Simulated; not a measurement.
Ionisation ladder of berkelium, from Bk I to Bk XXII. Each ion is in the ground configuration listed by NIST, and IE = E(next ion) - E(this ion). Method: Dirac Kohn-Sham, relativistic LDA (MacDonald-Vosko exchange, VWN5 correlation), spin-unpolarised, spherical densities, finite nucleus; open shells fill j = l - 1/2 first; Fermi nuclear charge, rms radius 5.82 fm (estimated from 0.836 A^(1/3) + 0.57 fm); computed with a radial shooting solver on a logarithmic mesh with Libxc functionals.

species        configuration  E (hartree)  IE, Delta-SCF (eV)  -e(HOMO) (eV)   HOMO  IE, NIST (eV)       kind  error (eV)
Bk I            [Rn] 5f9 7s2  -32101.0498               6.743          2.939  5f7/2          6.198       exp.      +0.545
Bk II           [Rn] 5f9 7s1  -32100.8020              12.360          9.480  5f7/2           11.9  semi-emp.      +0.460
Bk III              [Rn] 5f9  -32100.3478              23.827         16.956  5f7/2           21.6  semi-emp.      +2.227
Bk IV               [Rn] 5f8  -32099.4722              38.685         30.995  5f7/2           36.0  semi-emp.      +2.685
Bk V                [Rn] 5f7  -32098.0505              54.959         46.608  5f7/2             56     theory      -1.041
Bk VI               [Rn] 5f6  -32096.0309              74.338         65.303  5f5/2             70     theory      +4.238
Bk VII              [Rn] 5f5  -32093.2990              93.095         83.549  5f5/2             90     theory      +3.095
Bk VIII             [Rn] 5f4  -32089.8778              121.29         102.80  5f5/2            114     theory        +7.3
Bk IX           [Hg] 5f6 6p3  -32085.4203              125.04         112.14  5f5/2            130     theory        -5.0
Bk X            [Hg] 5f6 6p2  -32080.8251              139.07         128.73  5f5/2            147     theory        -7.9
Bk XI           [Hg] 5f5 6p2  -32075.7145              160.31         149.55  5f5/2            171     theory       -10.7
Bk XII          [Hg] 5f4 6p2  -32069.8232              182.37         171.21  5f5/2            195     theory       -12.6
Bk XIII         [Hg] 5f3 6p2  -32063.1213              205.19         193.65  5f5/2            218     theory       -12.8
Bk XIV          [Hg] 5f2 6p2  -32055.5808              235.54         216.85  5f5/2            240     theory        -4.5
Bk XV           [Hg] 5f2 6p1  -32046.9247              253.97         237.22  5f5/2            259     theory        -5.0
Bk XVI              [Hg] 5f2  -32037.5913              270.33         257.95  5f5/2            279     theory        -8.7
Bk XVII             [Hg] 5f1  -32027.6569              295.54         282.82  5f5/2            303     theory        -7.5
Bk XVIII                [Hg]  -32016.7961              344.96         334.82  6s1/2            339     theory        +6.0
Bk XIX    [Xe] 4f14 5d10 6s1  -32004.1191              365.25         355.11  6s1/2            361     theory        +4.3
Bk XX         [Xe] 4f14 5d10  -31990.6962              498.11         483.12  5d5/2            497     theory        +1.1
Bk XXI         [Xe] 4f14 5d9  -31972.3911              528.36         513.16  5d5/2            526     theory        +2.4
Bk XXII        [Xe] 4f14 5d8  -31952.9743              559.03         543.62  5d5/2            557     theory        +2.0

Reference values: NIST Atomic Spectra Database (exp. = measured, semi-emp. = semi-empirical, theory = theoretical value adopted there). Errors are taken from the NIST values before rounding. The ionisation energy per charge of the ion left behind rises most, in proportion, at Bk XX ([Xe] 4f14 5d10), from 19.224 to 24.905 eV. Against the entries that are not theoretical the mean signed error is +7.6 % and the largest +10.3 %. Spin polarisation and multiplet splitting are left out, so open shells lie too high by an amount that depends on their filling.

Beside tabulated values, note that spin-unpolarised runs miss the spin-polarisation part of the exchange energy of open shells.

Timing: 23 timed runs behind this took 0.14 to 0.2 s of wall time each (median 0.17 s), on one thread (processor not recorded).
